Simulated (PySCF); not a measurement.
Changes within a family of molecules, several properties at once.

PySCF, PBE0/def2-SVPD, density fitting, gas phase; each molecule at its own PBE0-D3(BJ)/def2-SVP geometry, one conformer. Singlet excitations by full TDDFT with frozen cores, triplets by Tamm–Dancoff TDDFT and ionisation energies by ΔSCF, from the lowest of the holes tried. 

Torsions of the conformers computed, which needn't be the lowest (atom-mapped SMILES):
- `[OH:1][B:2]([OH:3])[CH:4]=[C:5]=[S:6]`: O1–B2–C4–C5 1°, H–O1–B2–O3 180°, H–O3–B2–O1 0°
- `[CH3:1][S:2][CH:3]=[C:4]=[S:5]`: C1–S2–C3–C4 2°
- `[CH3:1][C:2](=[O:3])[CH:4]=[C:5]=[S:6]`: C1–C2–C4–C5 0°
- `[CH3:1][CH2:2][CH:3]=[C:4]=[S:5]`: C1–C2–C3–C4 -114°
- `[SiH3:1][O:2][CH:3]=[C:4]=[S:5]`: Si1–O2–C3–C4 0°
- `[N:1]#[C:2][CH2:3][CH:4]=[C:5]=[S:6]`: C2–C3–C4–C5 -114°

Reference: `N#CC=C=S`, with HOMO energy -7.45 eV, LUMO energy -3.29 eV, lowest singlet excitation 2.46 eV, lowest triplet excitation 2.12 eV, mean polarisability 64.5 au, dipole moment 4.11 D and vertical ionisation energy 9.48 eV.

Changes against it:

| molecule | Δ HOMO energy (eV) | Δ LUMO energy (eV) | Δ lowest singlet excitation (eV) | Δ lowest triplet excitation (eV) | Δ mean polarisability (au) | Δ dipole moment (D) | Δ vertical ionisation energy (eV) |
| --- | --- | --- | --- | --- | --- | --- | --- |
| CCC=C=S | +1.15 | +1.17 | -0.06 | -0.10 | +10.4 | -2.29 | -1.15 |
| [SiH3]OC=C=S | +1.34 | +0.50 | -0.89 | -0.99 | +12.5 | -3.37 | -1.32 |
| S=C=CBr | +0.78 | +0.20 | -0.54 | -0.59 | +6.1 | -3.23 | -0.79 |
| N#CCC=C=S | +0.44 | +0.50 | -0.03 | -0.07 | +10.7 | -0.65 | -0.44 |

Rows whose labels were lost:

```
row  Δ HOMO energy (eV)  Δ LUMO energy (eV)  Δ lowest singlet excitation (eV)  Δ lowest triplet excitation (eV)  Δ mean polarisability (au)  Δ dipole moment (D)  Δ vertical ionisation energy (eV)
  P               +0.21               +0.42                             +0.16                             +0.16                       +13.7                -1.34                              -0.27
  Q               +1.63               +0.71                             -0.80                             -0.83                       +17.9                -3.26                              -1.74
  R               +0.50               +0.90                             +0.32                             +0.31                        +5.3                -3.60                              -0.47
```

Task: Which row belongs to which of `OB(O)C=C=S`, `CSC=C=S` and `CC(=O)C=C=S`?

Result: P = `CC(=O)C=C=S`, Q = `CSC=C=S` and R = `OB(O)C=C=S`. P and Q are told apart most clearly by the vertical ionisation energy (-0.27 against -1.74 eV); P and R are told apart most clearly by the dipole moment (-1.34 against -3.60 D); Q and R are told apart most clearly by the vertical ionisation energy (-1.74 against -0.47 eV).

Task: Which row has the smallest HOMO–LUMO gap and which the largest, and does the HOMO or the LUMO shift more there?

Result: Smallest, counted from the reference: Q, -0.92 eV (HOMO +1.63, LUMO +0.71), the larger shift being that of the HOMO. Largest: R, +0.40 eV (HOMO +0.50, LUMO +0.90), the larger shift being that of the LUMO.

Run times: 8 timed runs behind this (TDDFT PBE0/def2-SVPD; inputs of 5 to 11 atoms) took 14 to 62 s of wall time each (median 35 s), on one thread (processor not recorded).
